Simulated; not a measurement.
A set of 12 reactions (hydrogenolysis), with CCSD(T)/CBS values in kJ/mol:

```json
{"reaction": "`BrC(I)I` + H₂ → `BrCI` + HI", "ΔE": "-81.3"}
{"reaction": "`F[SiH2][O][GeH2][Cl]` + H₂ → `[Cl][GeH3]` + `O[SiH2]F`", "ΔE": "30.8"}
{"reaction": "`NP(O)S` + H₂ → `OPS` + NH₃", "ΔE": "-6.0"}
{"reaction": "`F[CH2][AlH][Br]` + H₂ → `[AlH2][Br]` + `CF`", "ΔE": "-43.5"}
{"reaction": "`FC1=CCC1(F)F` + H₂ → `FC1=CCC1F` + H–F", "ΔE": "-71.3"}
{"reaction": "`SCC1BS1` + H₂ → `B1CS1` + CH₃SH", "ΔE": "-46.1"}
{"reaction": "`O[SiH2][SiH]([SiH3])S` + H₂ → `[SiH3][SiH2]S` + `O[SiH3]`", "ΔE": "-15.0"}
{"reaction": "`CC(Cl)(Cl)Cl` + H₂ → `CC(Cl)Cl` + HCl", "ΔE": "-98.6"}
{"reaction": "`[CH3][Al]([F])[SH]` + H₂ → `[F][AlH][SH]` + CH₄", "ΔE": "-18.5"}
{"reaction": "`NCB1C=N1` + H₂ → `B1C=N1` + CH₃NH₂", "ΔE": "-22.1"}
{"reaction": "`[SiH3]CC[SiH2][SiH2][GaH2]` + H₂ → `[SiH3][SiH2][GaH2]` + `CC[SiH3]`", "ΔE": "-6.1"}
{"reaction": "`FC1=CCC1(F)F` + H₂ → `FC1(F)C=CC1` + H–F", "ΔE": "-104.5"}
```

Computed with an electronic-structure code on PBE0-D4/def2-TZVP structures; ΔE is electronic, products minus reactants. CCSD(T)/CBS is the MP2 limit (def2-TZVPP, def2-QZVPP) plus CCSD(T) − MP2 in def2-TZVPP, frozen cores. This one scheme is used for every species. DFT in def2-TZVPP. B3LYP here is the variant with VWN-RPA as its local correlation; programs differ in this. Elements past krypton have def2 core potentials. For Br, Ga, Ge, I outer-core shells are correlated without core-valence functions, which leaves a few kJ/mol of doubt a bond. Scalar relativity is left out up to krypton. One conformer a species, not always the lowest. Close contacts that the SMILES don't draw, and that count in the energies: H···Ga 2.03 Å in `[SiH3]CC[SiH2][SiH2][GaH2]`.

Problem. Give the mean, mean absolute and largest difference (level minus CCSD(T)/CBS, kJ/mol) for: PBE-D4, r2SCAN-D4, PBE0-D4, B3LYP-D4, ωB97X-V, ωB97M-V, r2SCAN, PBE0, B3LYP, HF/def2-TZVPP, SCS-MP2/def2-TZVPP, HF/def2-QZVPP, HF/CBS(def2), MP2/CBS(def2). (Estimate.)

Solution. The calculation gave: 
| level | mean | mean absolute | largest |
| --- | --- | --- | --- |
| PBE-D4 | 7.3 | 8.4 | 23.7 |
| r2SCAN-D4 | 5.0 | 6.7 | 22.3 |
| PBE0-D4 | 1.0 | 5.4 | 14.2 |
| B3LYP-D4 | 1.2 | 4.4 | 16.2 |
| ωB97X-V | -0.7 | 6.3 | 16.3 |
| ωB97M-V | 0.5 | 5.3 | 13.5 |
| r2SCAN | 3.0 | 6.5 | 21.9 |
| PBE0 | -5.7 | 9.0 | -20.4 |
| B3LYP | -10.8 | 14.5 | -40.9 |
| HF/def2-TZVPP | -27.4 | 28.3 | -70.6 |
| SCS-MP2/def2-TZVPP | -2.3 | 3.9 | -10.9 |
| HF/def2-QZVPP | -27.6 | 28.4 | -71.5 |
| HF/CBS(def2) | -27.6 | 28.4 | -71.6 |
| MP2/CBS(def2) | 5.1 | 6.9 | 17.6 |

The largest T1 diagnostic in the set is 0.016, for `B1CS1` (customary mark 0.02).

CCSD(T)/CBS is a level of theory with its own doubt, and the functionals carry their triple-zeta basis error, so these figures describe this set and don't rank the functionals.

Wall-clock times of runs on species here (2 to 19 atoms): PBE-D4/def2-TZVPP single point (35 runs), 0.1 to 6.5 s each on 2 to 4 threads, plus one NVIDIA H100 GPU for one of the runs; r2SCAN-D4/def2-TZVPP single point (35 runs), 0.2 to 9 s each on 2 to 4 threads, plus one NVIDIA H100 GPU for one of the runs; wB97X-V/def2-TZVPP single point (35 runs), 0.15 to 16 s each on 2 to 4 threads, plus one NVIDIA H100 GPU for one of the runs; CCSD(T)/def2-QZVPP single point (12 runs), 0.15 s to 8.2 min each on 2 to 4 threads, plus one NVIDIA H100 GPU for one of the runs; CCSD(T)/def2-TZVPP single point (35 runs), 0.1 s to 16 min each on 2 to 4 threads, plus one NVIDIA H100 GPU for one of the runs; PBE0-D4/def2-TZVP vibrational analysis (33 runs), 0.15 s to 5.9 min each on 2 to 4 threads. They ran on various AMD EPYC, Arm Neoverse and Intel Xeon processors (where recorded). Some hosts and some GPUs were shared, and the program was a development build.
